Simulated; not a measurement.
Results at the PBE0-D4/def2-TZVP geometry: size of the dipole moment (B3LYP/def2-TZVPP) 1.50 D; HOMO–LUMO gap (PBE/def2-TZVPP) 4.73 eV; LUMO energy (PBE0/def2-TZVPP) -0.31 eV.

Each molecule was computed in one conformer, which needn't be the lowest.

Task: Which molecule gave them?
A. `C[C@@]12[C@H]3[C@H]4[C@H]5[C@@H]1[Ti]45321678([CH3])([F])[C@@H]2[C@H]1[C@H]6[C@@]7(C)[C@@H]28`
B. `[CH3][Sc]1234([OH])[C@H]5[C@@H]1[C@@H]2[C@@H]3[C@H]54`
C. `C[O][Zr]1234([OH])([O]C)[C@@H]5[C@H]1[C@H]2[C@@]3([SiH3])[C@@H]54`
D. `C[O][Hf]1234([Cl])([N](C)C)[C@@H]5[C@H]1[C@H]2[C@@]3(F)[C@@H]54`

Result: C. The others give `C[C@@]12[C@H]3[C@H]4[C@H]5[C@@H]1[Ti]45321678([CH3])([F])[C@@H]2[C@H]1[C@H]6[C@@]7(C)[C@@H]28`: 2.02, 2.98, -1.31; `[CH3][Sc]1234([OH])[C@H]5[C@@H]1[C@@H]2[C@@H]3[C@H]54`: 1.84, 2.75, -1.39; `C[O][Hf]1234([Cl])([N](C)C)[C@@H]5[C@H]1[C@H]2[C@@]3(F)[C@@H]54`: 4.29, 3.84, -0.45.

B3LYP here is the variant with VWN-RPA as its local correlation; programs differ in this.

Wall-clock times of runs on species here: PBE0-D4/def2-TZVP relaxation (4 runs), 40 to 94 s each. They ran on one NVIDIA H100 GPU, with 2 to 11 threads of AMD EPYC 7R13 (where recorded). Some shared hosts and GPUs; development build.
